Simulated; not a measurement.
Isolated molecules relaxed with PBE0-D4/def2-TZVP; ΔE leaves out vibrations. CCSD(T)/CBS adds triple-zeta CCSD(T) − MP2 to the extrapolated MP2 energy (def2 sets, frozen cores). This one scheme is used for every species. Functionals use def2-TZVPP. B3LYP here is the variant with VWN-RPA as its local correlation; programs differ in this. For Br outer-core shells are correlated without core-valence functions, which leaves a few kJ/mol of doubt a bond. Scalar relativity is left out up to krypton. One conformer a species, not always the lowest.

`BCB(C)Cl` + HBr → `CB(Cl)Br` + `BC`  (ligand exchange at a B–C bond)

| level | ΔE (kcal/mol) | difference from CCSD(T)/CBS |
| --- | --- | --- |
| PBE0-D4 | -13.6 | 0.4 |
| B3LYP-D4 | -13.7 | 0.3 |
| ωB97M-V | -13.4 | 0.6 |
| B2PLYP | -14.6 | -0.6 |
| B3LYP | -14.6 | -0.6 |
| CCSD(T)/def2-TZVPP | -13.5 | 0.5 |
| MP2/def2-QZVPP | -14.9 | -0.9 |
| HF/CBS(def2) | -14.8 | -0.8 |
| MP2/CBS(def2) | -15.1 | -1.1 |
| CCSD/CBS(def2) | -14.0 | 0.0 |
| CCSD(T)/CBS | -14.0 | 0 |

Largest T1 diagnostic among the species: 0.011.

The D4 term adds +0.8 kcal/mol with B3LYP and +0.6 kcal/mol with PBE0; it sums over pairs of atoms, weighted by their polarisabilities, and B3LYP, whose exchange is more repulsive, gets the larger term.

CCSD(T)/CBS has its own doubt, a few kJ/mol and more with outer-core shells, so smaller differences from it don't rank the levels.

Wall times of runs on species here (2 to 12 atoms): PBE0-D4/def2-TZVPP single point (4 runs), 0.5 to 4.9 s each on 2 to 4 threads; PBE0-D4/def2-TZVP vibrational analysis (3 runs), 3.5 s to 3.1 min each on 2 threads. They ran on AMD EPYC 7R13 or Arm Neoverse V1 (where recorded). Some hosts were shared with other jobs. The program was a development build.
